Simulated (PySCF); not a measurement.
# Finite-field polarisability of Te⁺ (tellurium, charge +1)

[Kr] 4d10 5s2 5p3, high-spin 4S determinant. Computed with PySCF 2.14 in aug-cc-pVQZ-PP with ECP28MDF (7s7p5d3f2g, 92 functions), with a scalar-relativistic core potential. Frozen: 4s2 4p6 4d10. Energy changes in a uniform field (μhartree):

| axis | F (au) | HF | MP2 | CCSD | CCSD(T) |
| --- | --- | --- | --- | --- | --- |
| x | 0.003 | -100.634 | -100.056 | -100.239 | -100.339 |
| x | 0.006 | -402.653 | -400.344 | -401.073 | -401.477 |

(1) Derive α along x at CCSD(T) from the two fields.

(2) And the mean polarisability at each level?

Answers

(1) With ΔE = −αF²/2 − γF⁴/24, α = −(16 ΔE(F) − ΔE(2F))/(6F²) = 22.30 bohr³.

(2) HF 22.36, MP2 22.23, CCSD 22.27, CCSD(T) 22.30 bohr³.
